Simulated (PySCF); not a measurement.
Computed with PBE-D3(BJ)/def2-TZVP // PBE0-D3(BJ)/def2-SVP (PySCF 2.14.0). Gas-phase values, no solvent. One relaxed conformer stands for a flexible species; it need not be the lowest. Excitations are Tamm–Dancoff values on a coarser integration grid. The basis has no diffuse functions, so Rydberg states are missing or too high.

Reference species (SMILES): `[I][Ga]([I])[I]` (neutral, multiplicity 1).

```json
{
 "S1 oscillator strength": "0.000",
 "T1 excitation (TDA)": "3.20 eV"
}
```

Changed species: `C[N](C)[Ga]([N](C)C)[N](C)C` (0 of 3 N(CH3)2 replaced by I; the reference has 3 of 3 N(CH3)2 replaced by I).

Question: Predict the effect on the S1 oscillator strength and T1 excitation (TDA).

Answer: the S1 oscillator strength is nearly the same; the T1 excitation (TDA) rises by 0.69 eV, to 3.89 eV.
